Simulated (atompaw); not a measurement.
# La (Z = 57): PAW (atompaw) pseudisation with PBE, scalar-relativistic reference atom.

Input for atompaw 4.2.0.5:

```
La 57
GGA-PBE scalarrelativistic loggrid 2001 logderivrange -10 5 376
6 6 5 4 0 0
6 0 1.5
6 1 0
5 2 1.5
4 3 0
0 0 0
c
c
c
c
v
v
c
c
c
v
v
c
v
v
v
3
2.45 2.15 2.35 1.85
n
n
n
y
2.4
n
custom polynom vanderbiltortho sinc
4 1 vpsmatchnc
2.00
2.45
2.45
2.45
1.05
2.45
1.15
1.15
PWSCFOUT
UPFDX 0.0125d0 UPFXMIN -7.d0 UPFZMESH 57.d0
END
```

Command:

```bash
atompaw < La.input > La.log
```

Resulting log (summary file):

```
[... start of the log left out ...]
         rc =    2.4528719803042209
        irc =         1482
   rc_shape =    2.1590782274953013
    rc_vloc =    2.3560154287795405
    rc_core =    1.8501069090273985
   Vloc: VPS match (norm-conservation) with l= 4;e=   1.0000E+00
   Projector type: polynomial pseudization + Vanderbilt ortho.
   Sinc^2 compensation charge shape zeroed at   2.1591E+00

 Number of basis functions     8
 No.   n  nodes  l      Energy         Cp coeff         Occ
  1    5    4    0   -0.2799302E+01  0.1218676E+02  0.2000000E+01
  2    6    5    0   -0.2493131E+00  0.7711220E+02  0.1500000E+01
  3    5    3    1   -0.1589772E+01  0.3476955E+02  0.6000000E+01
  4    6    4    1   -0.8767496E-01  0.5272521E+03  0.0000000E+00
  5    4    1    2   -0.7567780E+01 -0.1798715E+00  0.1000000E+02
  6    5    2    2   -0.1904698E+00  0.4173817E+01  0.1500000E+01
  7    4    0    3   -0.2571150E+00  0.1221629E+02  0.0000000E+00
  8  999    1    3    0.2400000E+01  0.2359314E+02  0.0000000E+00

 Eigenvalues of overlap operator (in the basis of projectors):
    1       -4.27028324E-02
    2        7.61492327E-01
    3        1.30092806E+00
    4        3.67384065E+00
    5        2.88371041E+01
    6        1.30110923E+02
    7        1.51176847E+02
    8        1.17884986E+03

The overlap operator has at least one negative eigenvalue!
It might be not positive definite...
Program is stopping.
This probably means that your projectors are too similar
or that your PAW basis is incomplete.
Advice: try to change your input parameters (f.i. : reference energies).
```

The run stopped because the overlap operator built from these waves and projectors is not positive definite.

The run took about 9.1 s on one core of a shared server CPU.
